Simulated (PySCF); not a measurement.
Species: C₃H₁₀Si₂.
SMILES with atom numbers: `[CH3:1][SiH:2]1[CH2:3][SiH2:4][CH2:5]1`

Cartesian coordinates in Å at the GFN2-xTB level; atoms count from 1:
```
atom  x, y, z in Å
C1     2.1306   -0.2996   -0.5367
Si2    0.6257   -0.3420    0.6167
C3    -0.9264   -1.1682   -0.1589
Si4   -1.8814    0.4947   -0.1992
C5    -0.3685    1.3025    0.6595
H6     2.5478   -1.2922   -0.6729
H7     1.8616    0.0846   -1.5158
H8     2.9150    0.3342   -0.1355
H9     1.0104   -0.8658    1.9364
H10   -1.3866   -1.9238    0.4720
H11   -0.7707   -1.6315   -1.1297
H12   -3.1189    0.5138    0.5848
H13   -2.1472    1.0024   -1.5485
H14   -0.5753    1.6678    1.6618
H15    0.0793    2.1311    0.1168
```

Method used: PySCF, delta-SCF UKS SCAN, pcX-2 on the ionised atom, pcseg-1 elsewhere, spin-free X2C. Each 1s hole has a ground state of its own, since the core basis sits on the ionised atom alone.

```json
{"ionised atom": "C1", "basis functions": "159", "E(ionised) (Eh)": "-689.78996", "binding energy (eV)": "289.969"}
{"ionised atom": "C3", "basis functions": "159", "E(ionised) (Eh)": "-689.82144", "binding energy (eV)": "289.153"}
{"ionised atom": "Si2", "basis functions": "170", "E(ionised) (Eh)": "-632.66483", "binding energy (eV)": "1845.938"}
{"ionised atom": "Si4", "basis functions": "170", "E(ionised) (Eh)": "-632.66107", "binding energy (eV)": "1845.995"}
```

Question: Fill in the total energy of each ground state.

Answer: With binding energy = E(ionised) − E(ground) and 27.2114 eV a hartree:

| atom | binding energy (Eh) | E(ground) (Eh) |
| --- | --- | --- |
| C1 | 10.6562 | -700.4461 |
| C3 | 10.6262 | -700.4476 |
| Si2 | 67.8370 | -700.5018 |
| Si4 | 67.8391 | -700.5001 |

Question: How much do the ground-state energies differ, and what would follow from using one of them for all holes?

Answer: They run from -700.5018 Eh (core basis on Si2) to -700.4461 Eh (on C1), 0.0557 Eh or 1.52 eV apart, though the state is the same; only basis and grid differ. Pairing the ion of C1 with the ground state of Si2 would put its binding energy 1.52 eV too high.

The listed C 1s values span 0.82 eV, from C3/C5 (bonded to 2 H and 2 Si) to C1 (bonded to 3 H and Si).

Only 1s holes are shown. The first atom of each set that the bonding makes equivalent was ionised and stands for the set. Geometry: GFN2-xTB; no solvent, vibrations or thermal averaging.

The PySCF run behind this (15 atoms in its input) took 59 s of wall time on one thread (processor not recorded).
